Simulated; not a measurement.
A CCSD(T) single point on C₈H₁₈O₃S, SMILES `CCCCOS(=O)OCCCC`.

```yaml
crystal:
  periodic: [false, false, false]
  atoms:
    - {symbol: C, position_ang: [-0.647657, 3.908580, -1.297685]}
    - {symbol: C, position_ang: [0.412316, 3.117747, -2.049402]}
    - {symbol: C, position_ang: [1.115482, 2.038620, -1.231282]}
    - {symbol: C, position_ang: [0.345026, 0.753186, -1.043199]}
    - {symbol: O, position_ang: [-0.799528, 0.985793, -0.214266]}
    - {symbol: S, position_ang: [-2.014372, -0.082614, -0.401486]}
    - {symbol: O, position_ang: [-3.033125, 0.440548, 0.475842]}
    - {symbol: O, position_ang: [-1.345990, -1.373329, 0.290325]}
    - {symbol: C, position_ang: [-1.107591, -1.325360, 1.712261]}
    - {symbol: C, position_ang: [-0.434448, -2.603540, 2.149509]}
    - {symbol: C, position_ang: [1.000988, -2.797462, 1.670258]}
    - {symbol: C, position_ang: [1.144247, -3.241164, 0.222518]}
    - {symbol: H, position_ang: [-0.217229, 4.389010, -0.414448]}
    - {symbol: H, position_ang: [-1.467099, 3.276540, -0.956655]}
    - {symbol: H, position_ang: [-1.064122, 4.695142, -1.931317]}
    - {symbol: H, position_ang: [-0.027824, 2.657875, -2.942529]}
    - {symbol: H, position_ang: [1.173355, 3.813264, -2.417712]}
    - {symbol: H, position_ang: [1.395389, 2.433007, -0.248206]}
    - {symbol: H, position_ang: [2.050723, 1.759350, -1.729063]}
    - {symbol: H, position_ang: [0.018845, 0.357223, -2.013892]}
    - {symbol: H, position_ang: [0.973826, -0.005960, -0.566438]}
    - {symbol: H, position_ang: [-0.481891, -0.455399, 1.935247]}
    - {symbol: H, position_ang: [-2.067939, -1.193655, 2.214511]}
    - {symbol: H, position_ang: [-0.445533, -2.587338, 3.244926]}
    - {symbol: H, position_ang: [-1.052986, -3.456013, 1.848323]}
    - {symbol: H, position_ang: [1.477003, -3.544873, 2.313207]}
    - {symbol: H, position_ang: [1.558462, -1.866837, 1.833124]}
    - {symbol: H, position_ang: [2.194199, -3.406979, -0.030802]}
    - {symbol: H, position_ang: [0.609905, -4.179651, 0.050186]}
    - {symbol: H, position_ang: [0.737580, -2.505702, -0.471863]}
basis:
  gaussian: {orbitals: def2-TZVPP}
correlation: {method: ccsd_t}
```

```sh
$ dft run in.yaml --threads 11 --pin off --events-out ev --progress --plain --max-ram 174080MiB --backend cuda --devices 0, --max-vram 75GiB
```

Output of the program, abridged:

```
Functional definition: HF
3753 factors; integrals over basis functions are off by at most 1.1e-3 eV
mean field evaluation 1: about -25450.7013 eV, gradient 6.9e1 eV
mean field evaluation 2: about -25451.4815 eV, gradient 7.0e1 eV
mean field evaluation 4: about -25462.3907 eV, gradient 9.0e0 eV
mean field evaluation 8: about -25462.6155 eV, gradient 8.3e-1 eV
mean field -25462.61717624 eV, -935.7339220449 hartree, gradient 2.5e-6 eV, S^2 0.000000; 0 other end points of the search recorded, 0 dependent functions left out
16 core orbitals not correlated: weight in the atoms' cores, before any rotation towards them, 1.000 or more for the frozen orbitals, at most 0.000 for the correlated occupied ones
reference -25462.61717624 eV, -935.7339220449 hartree; 37, 37 occupied and 582, 582 virtual orbitals, 3753 factors
second order -62.37567161 eV of doubles, -0.00000000 eV of singles
cycle   1  -62.90317572 eV  change   -5.3e-1 eV  update   1.8e-1
cycle   2  -64.43476462 eV  change    -1.5e0 eV  update   5.5e-2
cycle   3  -64.81462850 eV  change   -3.8e-1 eV  update   2.9e-2
cycle   4  -64.79542848 eV  change    1.9e-2 eV  update   7.5e-3
cycle   5  -64.79055492 eV  change    4.9e-3 eV  update   4.0e-3
cycle   6  -64.79300868 eV  change   -2.5e-3 eV  update   1.4e-3
cycle   7  -64.79236111 eV  change    6.5e-4 eV  update   5.6e-4
cycle   8  -64.79206758 eV  change    2.9e-4 eV  update   1.7e-4
cycle   9  -64.79214751 eV  change   -8.0e-5 eV  update   6.0e-5
perturbative correction -2.72359645 eV, -0.1000903233 hartree
Total energy: -25530.13292020 eV, -938.2150798716 hartree
```

It took 120 s on 11 threads of an AMD EPYC 7R13 on a shared host and a whole NVIDIA H100 80 GB, with 3.7 GiB of host memory at the peak.

Correlation energy per correlated electron: -0.912 eV. T1 diagnostic: 0.0130.
